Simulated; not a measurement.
A set of 12 reactions (ligand exchange), with CCSD(T)/CBS values in kJ/mol:

| reaction | ΔE |
| --- | --- |
| `BOB` + `O[SiH2][GeH2][F]` → `BO[SiH2][GeH2][F]` + `BO` | -25.9 |
| `C#CO[CH2][AlH][CH3]` + `C[SeH]` → `[CH3][AlH][Se]C` + `C#COC` | -109.5 |
| `P[SiH]1CN1` + `O[AsH2]` → `PO[AsH2]` + `C1N[SiH2]1` | 40.9 |
| `O[Si]Br` + `CC(C)(C)O` → `CC(C)(C)O[Si]O` + HBr | -2.3 |
| `C/N=C(\C)BO` + `[OH][SnH3]` → `OB[O][SnH3]` + `C/C=N/C` | -156.7 |
| `CC[SiH2]C` + `[CH3][AlH][OH]` → `[CH3][AlH][O][SiH2]C` + `CC` | -123.6 |
| `BSBC` + `CN[SiH2][SiH3]` → `BN(C)[SiH2][SiH3]` + `CBS` | -81.0 |
| `N=C1OC([SiH3])O1` + `NC(O)O` → `OC(O)N[SiH3]` + `N=C1OCO1` | -59.0 |
| `N[SiH2]S[SiH](N)F` + NH₃ → `N[SiH2]N` + `N[SiH](F)S` | 14.7 |
| `C[SiH2][N](C)[AlH2]` + `C=C(O)F` → `C=C(F)O[SiH2]C` + `C[NH][AlH2]` | -40.5 |
| `C#C[CH](Cl)[SnH3]` + CH₃NH₂ → `C[NH][SnH3]` + `C#CCCl` | -4.1 |
| `FB1CC1[SiH3]` + `[CH3][In]([OH])[F]` → `[CH3][In]([F])[O][SiH3]` + `FB1CC1` | -90.3 |

Gas-phase electronic energies from the program, PBE0-D4/def2-TZVP geometries. CCSD(T)/CBS is the MP2 limit (def2-TZVPP, def2-QZVPP) plus CCSD(T) − MP2 in def2-TZVPP, frozen cores. This one scheme is used for every species. Double bonds are as drawn, so ΔE can hold a change between cis and trans. DFT in def2-TZVPP. B3LYP here is the variant with VWN-RPA as its local correlation; programs differ in this. def2 core potentials past Kr. For As, Br, Ge, In, Se, Sn outer-core shells are correlated without core-valence functions, which leaves a few kJ/mol of doubt a bond. Scalar relativity is left out up to krypton. Each species was taken in one conformer, which may not be the lowest.

**Question.** Give the mean, mean absolute and largest difference (level minus CCSD(T)/CBS, kJ/mol) for: r2SCAN-D4, B3LYP-D4, ωB97M-V, B2PLYP, PBE0, B3LYP, HF/def2-TZVPP, MP2/def2-TZVPP, CCSD(T)/def2-TZVPP, HF/def2-QZVPP, SCS-MP2/def2-QZVPP, HF/CBS(def2), MP2/CBS(def2), CCSD/CBS(def2). (An estimate is asked.)

**Answer.** Computed: 
```
             level   mean  mean absolute  largest
         r2SCAN-D4    2.0            3.2      8.4
          B3LYP-D4   -2.0            2.2     -4.8
           ωB97M-V    0.1            1.9      8.3
            B2PLYP   -3.6            4.1     -8.3
              PBE0    3.7            4.3     13.1
             B3LYP   -4.0            5.9    -14.3
     HF/def2-TZVPP  -13.8           17.1    -26.8
    MP2/def2-TZVPP   -0.6            2.0     -4.8
CCSD(T)/def2-TZVPP   -1.2            1.8     -5.1
     HF/def2-QZVPP  -14.7           17.6    -28.6
SCS-MP2/def2-QZVPP   -3.5            3.7     -8.4
      HF/CBS(def2)  -14.8           17.7    -28.8
     MP2/CBS(def2)    0.5            1.9     -4.3
    CCSD/CBS(def2)   -2.2            2.8     -5.2
```

The largest T1 diagnostic in the set is 0.016, for `[CH3][In]([OH])[F]` (customary mark 0.02).

CCSD(T)/CBS is a level of theory with its own doubt, and the functionals carry their triple-zeta basis error, so these figures describe this set and don't rank the functionals.

Wall times of runs on species here (2 to 17 atoms): PBE0-D4/def2-TZVPP single point (48 runs), 0.46 to 13 s each on 2 to 4 threads, plus one NVIDIA H100 GPU for 3 of the runs; r2SCAN-D4/def2-TZVPP single point (48 runs), 1.1 to 18 s each on 2 to 4 threads, plus one NVIDIA H100 GPU for 3 of the runs; wB97M-V/def2-TZVPP single point (48 runs), 1.5 to 30 s each on 2 to 4 threads, plus one NVIDIA H100 GPU for 3 of the runs; MP2/def2-QZVPP single point (40 runs), 3.4 to 54 s each on 2 to 4 threads, plus one NVIDIA H100 GPU for 4 of the runs; CCSD(T)/def2-TZVPP single point (48 runs), 0.89 s to 18 min each on 2 to 4 threads, plus one NVIDIA H100 GPU for 5 of the runs; PBE0-D4/def2-TZVP vibrational analysis (33 runs), 3.5 s to 4.5 min each on 2 to 4 threads, plus one NVIDIA H100 GPU for one of the runs. They ran on various AMD EPYC, Arm Neoverse and Intel Xeon processors (where recorded). Some hosts and some GPUs were shared, and the program was a development build.
